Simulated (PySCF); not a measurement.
**Spin-rotation constants: `ClB/C=C\[Se-]`, [C2H3BClSe]-, charge -1**

Geometry:
```csv
atom,x (Å),y (Å),z (Å)
Cl1,-2.800,0.949,0.610
B2,-1.951,-0.634,0.621
C3,-0.472,-0.845,0.651
C4,0.624,0.019,0.677
Se5,0.771,1.838,0.690
H6,-2.718,-1.583,0.600
H7,-0.178,-1.908,0.652
H8,1.601,-0.495,0.695
```

Total charge -1.

Method used: GIAO B3LYP/aug-cc-pVDZ magnetisability, rotational g tensor and spin-rotation constants, non-relativistic, gas phase in PySCF 2.14.0. Geometry: PBE0-D3(BJ)/def2-SVP.

The calculation is non-relativistic, which matters for the atoms heavier than Zn. For an ion the centre-of-mass motion in the field is neglected.

(1) Give the nuclear spin-rotation constants along the inertial axes (H = +C I·J) beside the isotropic shieldings.

Answers

(1) Rotational constants 4.4816, 1.2567, 0.9815 GHz. A star marks the isotopologue with that one atom substituted, in its own axes.
| atom | isotope | Caa (kHz) | Cbb (kHz) | Ccc (kHz) | mean (kHz) | σ (ppm) |
| --- | --- | --- | --- | --- | --- | --- |
| Cl1 | 35Cl | 1.524 | 0.235 | 0.071 | 0.610 | 811.3 |
| B2 | 11B | 1.313 | 0.435 | 0.172 | 0.640 | 66.6 |
| H6 | 1H | 0.258 | -0.054 | -0.065 | 0.047 | 25.9 |
| H7 | 1H | -0.367 | 0.167 | -0.095 | -0.098 | 25.0 |
| H8 | 1H | 0.230 | 0.048 | -0.055 | 0.074 | 20.5 |
| C3 | 13C* | 1.221 | 0.624 | 0.141 | 0.662 | 64.5 |
| C4 | 13C* | 2.770 | 0.692 | 0.146 | 1.202 | -25.1 |
| Se5 | 77Se* | 14.066 | 3.246 | 1.320 | 6.210 | 997.3 |

For the geometry as given, no vibrational averaging.

Timing: the PySCF run behind this (8 atoms in its input) needed 17 s of wall time on one thread of Intel Xeon Platinum 8375C, with a peak memory of 0.78 GiB. The host was shared with other jobs, which can slow a run.
